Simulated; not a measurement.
Program: an electronic-structure code.

Input:

```yaml
crystal:
  periodic: [false, false, false]
  atoms:
    - { symbol: B, position_ang: [0.032721, 0.391766, -0.038214] }
    - { symbol: H, position_ang: [0.148569, 1.046563, 0.955539] }
    - { symbol: F, position_ang: [1.065025, 0.083945, -0.788251] }
    - { symbol: Cl, position_ang: [-1.573994, -0.073919, -0.616046] }
    - { symbol: F, position_ang: [0.174525, -1.750452, 1.36686] }
    - { symbol: H, position_ang: [-0.639146, -2.080802, 1.080511] }
basis:
  gaussian: { orbitals: def2-SVPD }
hamiltonian:
  xc: pbe0
  dispersion: d4
neb:
  order_check: false
  images: 0
  f_tol: 0.05
  max_iterations: 8
  final_atoms:
    - { symbol: B, position_ang: [0.00535715, -0.66032639, -0.56230786] }
    - { symbol: H, position_ang: [-0.24513875, 0.43025281, 2.08186041] }
    - { symbol: F, position_ang: [1.06655834, 0.1113411, -0.628213] }
    - { symbol: Cl, position_ang: [-1.55296098, -0.0677402, -1.0792134] }
    - { symbol: F, position_ang: [0.13656329, -1.89117942, -0.12075175] }
    - { symbol: H, position_ang: [-0.20267905, -0.3052469, 2.26902459] }
  initial_path:
    images:
      - { positions_ang: [[0.032721, 0.391766, -0.038214], [0.148569, 1.046563, 0.955539], [1.065025, 0.083945, -0.788251], [-1.573994, -0.073919, -0.616046], [0.174525, -1.750452, 1.36686], [-0.639146, -2.080802, 1.080511]] }
      - { positions_ang: [[0.00937882, 0.25467027, -0.03690709], [0.10467886, 0.73146795, 1.13702748], [1.06985152, 0.05550759, -0.7713775], [-1.60817194, -0.11294803, -0.70947644], [0.07346718, -1.66959847, 1.11084506], [-0.44150443, -1.64199831, 1.23028748]] }
      - { positions_ang: [[-0.01396336, 0.11757454, -0.03560018], [0.06078871, 0.4163729, 1.31851597], [1.07467804, 0.02707019, -0.75450399], [-1.64234988, -0.15197706, -0.80290687], [-0.02759064, -1.58874495, 0.85483012], [-0.24386287, -1.20319462, 1.38006397]] }
      - { positions_ang: [[-0.03730555, -0.01952119, -0.03429328], [0.01689857, 0.10127785, 1.50000445], [1.07950456, -0.00136722, -0.73763049], [-1.67652782, -0.19100609, -0.89633731], [-0.12864846, -1.50789142, 0.59881517], [-0.0462213, -0.76439093, 1.52984045]] }
      - { positions_ang: [[-0.02308465, -0.23312292, -0.21029814], [-0.0704472, 0.21093617, 1.69395644], [1.07518915, 0.03620222, -0.70115799], [-1.63533887, -0.14991746, -0.957296], [-0.04024454, -1.63565409, 0.35895953], [-0.09837388, -0.61134292, 1.77623516]] }
      - { positions_ang: [[-0.00886375, -0.44672466, -0.386303], [-0.15779298, 0.32059449, 1.88790843], [1.07087374, 0.07377166, -0.66468549], [-1.59414993, -0.10882883, -1.0182547], [0.04815937, -1.76341675, 0.11910389], [-0.15052646, -0.45829491, 2.02262988]] }
      - { positions_ang: [[0.00535715, -0.66032639, -0.56230786], [-0.24513875, 0.43025281, 2.08186041], [1.06655834, 0.1113411, -0.628213], [-1.55296098, -0.0677402, -1.0792134], [0.13656329, -1.89117942, -0.12075175], [-0.20267905, -0.3052469, 2.26902459]] }
```

Run as:

```bash
$ dft run input.yaml --threads 2 --pin off --max-ram 3072MiB --backend cpu --events-out ev --progress --plain --runs-dir out
```

What does the program answer?

The program refused the input.

```
Error: 2 input errors — fix all and re-run
  1. invalid value for `neb.images`: must be ≥ 1; got 0
  2. invalid value for `neb.initial_path`: its number of entries is 7 where neb.images is 0 — a listed band holds both endpoints and every movable image in path order, neb.images + 2 = 2 entries, and is never re-spaced: set neb.images to 5, or list 2 entries
```

Run time: the PBE0-D4/def2-SVPD path search behind this (6 atoms in its input) lasted 0.03 s of wall time on 2 threads of Arm Neoverse V1. The host was shared, and the program was a development build.
